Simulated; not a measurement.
All-electron atom: Ge III in [Ar] 3d10 4s2 (the NIST ground configuration). All-electron calculation, non-relativistic Kohn-Sham, exchange-only LDA, spin-polarised, spherical densities, point nucleus. Program: a radial shooting solver on a logarithmic mesh with Libxc functionals.

X-ray form factor f0, the Fourier transform of the density (f0(0) = 30):

sin(theta)/lambda (1/angstrom)  f0 (electrons)
0.05                                    29.639
0.1                                     28.639
0.15                                    27.201
0.2                                     25.543
0.25                                    23.825
0.3                                     22.133
0.4                                     18.953
0.5                                     16.115
0.6                                     13.678
0.8                                     10.104
1                                        7.995
1.25                                     6.569
1.5                                      5.710
2                                        4.359

Run time: the calculation behind this took 0.18 s on one thread (processor not recorded).
